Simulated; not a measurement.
`[SiH3][Ga]1[O][SiH2][S]1` + `CCN` → `CCN[SiH3]` + `[O]1[SiH2][S][GaH]1`  (cleavage of the Si–Ga bond)

Computed with an electronic-structure code on PBE0-D4/def2-TZVP structures; ΔE is electronic, products minus reactants. CBS: MP2 limit from def2 TZ/QZ plus the TZ coupled-cluster correction, frozen cores. Functionals use def2-TZVPP. B3LYP here is the variant with VWN-RPA as its local correlation; programs differ in this. For Ga outer-core shells are correlated without core-valence functions, which leaves a few kJ/mol of doubt a bond. Scalar relativity is left out up to krypton. One conformer a species, not always the lowest.

```json
{"level": "revPBE-D4", "ΔE (kcal/mol)": "-0.9"}
{"level": "B97M-V", "ΔE (kcal/mol)": "-4.4"}
{"level": "B3LYP-D4", "ΔE (kcal/mol)": "-3.2"}
{"level": "PBE-QIDH", "ΔE (kcal/mol)": "-3.6"}
{"level": "r2SCAN0", "ΔE (kcal/mol)": "-3.4"}
{"level": "BHLYP", "ΔE (kcal/mol)": "-4.9"}
{"level": "MP2/def2-SVP", "ΔE (kcal/mol)": "-4.1"}
{"level": "HF/def2-QZVPP", "ΔE (kcal/mol)": "-7.4"}
```

Q: What does CCSD(T)/CBS give? (Estimate.)

A: Computed: -3.0 kcal/mol. The listed levels differ from it by 2.1, -1.4, -0.2, -0.6, -0.4, -1.9, -1.1, -4.4 kcal/mol.

Q: What do rigid-rotor, harmonic-oscillator terms from PBE0-D4/def2-TZVP frequencies (298.15 K, 1 bar) make of the CCSD(T)/CBS value? (An estimate is asked.)

A: The calculation gave: ΔZPE = -1.9 kcal/mol, ΔH = -5.4 kcal/mol, ΔS = -18 J/(mol·K), ΔG = -4.1 kcal/mol. Modes under 50 cm⁻¹ make the entropy rough.

Largest T1 diagnostic among the species: 0.015.

Leaving LDA and LC-ωPBE aside and taking each functional with its dispersion term where it has one, the values, not all of them listed here, spread over 5.0 kcal/mol, from CAM-B3LYP-D4 to PBE-D4. LDA lies −2.5 kcal/mol from PBE without D4. In def2-TZVPP, CCSD(T) changes the Hartree–Fock value by +3.3 kcal/mol (the triples alone add +0.5 kcal/mol) and MP2 changes it by +1.7 kcal/mol. From PBE to PBE0 (25 % exact exchange), in def2-TZVPP and without D4, ΔE moves by −1.5 kcal/mol.

CCSD(T)/CBS has its own doubt, a few kJ/mol and more with outer-core shells, so smaller differences from it don't rank the levels.

Wall-clock times of runs on species here (7 to 13 atoms): revPBE-D4/def2-TZVPP single point (4 runs), 0.9 to 9.1 s each on 2 to 4 threads, plus one NVIDIA H100 GPU for one of the runs; CCSD(T)/def2-SVP single point (4 runs), 1.2 to 14 s each on 2 to 4 threads, plus one NVIDIA H100 GPU for one of the runs; B97M-V/def2-TZVPP single point (4 runs), 3.3 to 21 s each on 2 to 4 threads, plus one NVIDIA H100 GPU for one of the runs; PBE0-D4/def2-TZVP vibrational analysis (4 runs), 47 s to 5 min each on 2 to 4 threads, plus one NVIDIA H100 GPU for one of the runs. They ran on various AMD EPYC and Arm Neoverse processors (where recorded). Some hosts and some GPUs were shared, and the program was a development build.
